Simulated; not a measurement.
Name a neutral molecule of C, O, Si, Zn and H with HOMO–LUMO gap (ωB97M-V/def2-TZVPP) between 7.60 and 7.90 eV and HOMO energy (B3LYP/def2-TZVPP) between -5.85 and -5.55 eV (PBE0-D4/def2-TZVP geometry).

`O[SiH]1C[CH2][Zn]1` (7.84 eV, -5.67 eV). Other molecules can fit too; these were computed, each in one conformer that needn't be the lowest.

B3LYP here is the variant with VWN-RPA as its local correlation; programs differ in this.

Wall times of runs on this molecule (11 atoms): PBE0-D4/def2-TZVPP single point, 4.2 s; PBE0-D4/def2-TZVP vibrational analysis, 3.3 min. They ran on 4 threads of AMD EPYC 7B13. The hosts were shared, and the program was a development build.
